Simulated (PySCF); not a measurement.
## Optical rotation: `InChI=1S/C6H11NO/c1-4-6(3-7-4)5(2)8/h4,6-7H,3H2,1-2H3/p+1/t4-,6+/m1/s1`, charge +1

Geometry:
```csv
atom,x (Å),y (Å),z (Å)
C1,2.695,-0.668,-0.663
C2,1.394,0.000,-0.894
O3,1.057,0.555,-1.914
C4,0.384,-0.018,0.266
C5,-0.199,1.398,0.425
N6,-1.228,1.050,-0.591
C7,-1.005,-0.411,-0.293
C8,-1.992,-0.962,0.706
H9,2.533,-1.724,-0.450
H10,3.186,-0.235,0.207
H11,3.336,-0.569,-1.535
H12,0.736,-0.532,1.154
H13,0.441,2.233,0.141
H14,-0.641,1.582,1.402
H15,-2.172,1.434,-0.504
H16,-0.819,1.244,-1.524
H17,-0.990,-1.014,-1.204
H18,-2.015,-0.380,1.623
H19,-1.715,-1.982,0.961
H20,-2.991,-0.990,0.277
```

Total charge +1.

Computed, not measured: TDDFT CAM-B3LYP/def2-SVPD circular dichroism and optical rotation, one conformer, gas phase in PySCF. Geometry: GFN2-xTB.

The molecule is flexible and this is one conformer; a measurement averages over conformers.

Stereocentres: C4 S, C7 R.

Question: Give the optical rotatory dispersion at 633, 589.3, 546, 436, 405, 365, 355 nm.

Answer: [α] in deg dm⁻¹ (g/mL)⁻¹:
```
λ (nm)  origin-invariant length gauge  modified velocity gauge  length gauge (centre of mass)  isotropic polarisability (au)
   633                          +29.0                    +24.8                          +28.9                           73.9
 589.3                          +34.0                    +29.1                          +33.9                           74.1
   546                          +40.5                    +34.6                          +40.3                           74.4
   436                          +70.2                    +60.2                          +70.0                           75.4
   405                          +85.9                    +73.7                          +85.6                           75.8
   365                         +118.1                   +101.7                         +117.8                           76.6
   355                         +130.0                   +112.2                         +129.7                           76.8
```

Question: And for the mirror image at 589.3 nm?

Answer: -34.0 deg dm⁻¹ (g/mL)⁻¹ (origin-invariant length gauge): the same size and the opposite sign.

Question: What is the molar rotation [Φ] = [α]·M/100 of the geometry above at 589.3 nm?

Answer: With M = 114.17 g/mol, +38.8 deg cm² dmol⁻¹ (origin-invariant length gauge).

The first excitation lies at 4.59 eV (270 nm) with R = +0.6 × 10⁻⁴⁰ esu² cm² (velocity form).

Time and hardware: the PySCF run behind this (20 atoms in its input) took 2.6 min (wall time) on one thread of Arm Neoverse V2, with a peak memory of 1.2 GiB. The host was shared with other jobs.
